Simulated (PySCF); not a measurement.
This PySCF input asks for the NMR shieldings of C(SiH3)4; the geometry comes from PBE0-D3(BJ)/def2-SVP.

```python
import basis_set_exchange as bse
import numpy as np
from pyscf import gto, dft
from pyscf.prop import nmr

atoms = """
C    -0.002035   -0.002727    0.002148
Si    0.346736    1.175067    1.440455
Si    1.589215   -0.911641   -0.466115
Si   -1.321383   -1.254882    0.522643
Si   -0.622041    0.988632   -1.483980
H     0.813450    0.406974    2.635860
H     1.406105    2.158673    1.057204
H    -0.894623    1.924274    1.806958
H     1.337591   -1.841000   -1.609712
H     2.642343    0.070988   -0.868636
H     2.090020   -1.706542    0.697544
H    -0.846578   -2.044089    1.700889
H    -2.583760   -0.545040    0.896131
H    -1.610906   -2.198091   -0.601222
H    -1.891182    1.699735   -1.136965
H    -0.882197    0.078145   -2.641110
H     0.400714    2.000914   -1.891841
"""
names = dict.fromkeys(["C", "Si", "H"], "pcSseg-1")
basis = {el: gto.basis.parse(bse.get_basis(n, elements=[el], fmt="nwchem")) for el, n in names.items()}
mol = gto.M(atom=atoms, basis=basis, charge=0, verbose=0)
mf = dft.RKS(mol, xc="GGA_XC_KT2")
mf.grids.level = 2
mf.grids.alignment = dft.numint.BLKSIZE   # the property module wants whole blocks of grid points
mf.conv_tol = 1e-9
mf.kernel()

calc = nmr.RKS(mf)   # GIAO
sigma = calc.kernel()   # uncoupled for a functional without exact exchange
for i, s in enumerate(sigma):   # ppm
    print("%2d %-2s %9.2f" % (i, mol.atom_pure_symbol(i), np.trace(s) / 3))
```

**Question.** What does it print?

**Answer.** 
```
 0 C     209.64
 1 Si    420.98
 2 Si    421.14
 3 Si    421.11
 4 Si    421.14
 5 H      27.05
 6 H      27.05
 7 H      27.05
 8 H      27.05
 9 H      27.05
10 H      27.05
11 H      27.05
12 H      27.05
13 H      27.04
14 H      27.05
15 H      27.05
16 H      27.05
```

These numbers come from an equivalent density-fitted implementation of the same equations, which agrees with the script to about 0.01 ppm for H and up to a few tenths of a ppm for heavy atoms, so last digits may differ.

**Question.** Turn these shieldings into chemical shifts. Chemical shifts δ = σref − σ; $^{13}$C (183.22 ppm), $^{29}$Si (361.05 ppm), $^{1}$H (31.18 ppm) vs TMS, all at this level.

**Answer.** Averaging equivalent atoms: C 0: -26.4; Si 1/2/3/4: -60.0; H 5/6/7/8/9/10/11/12/13/14/15/16: 4.13 ppm. 

Size and cost of the density-fitted run: 173 basis functions, 69 s wall time on 1 thread of an AMD EPYC, shared host; peak memory 0.94 GiB.
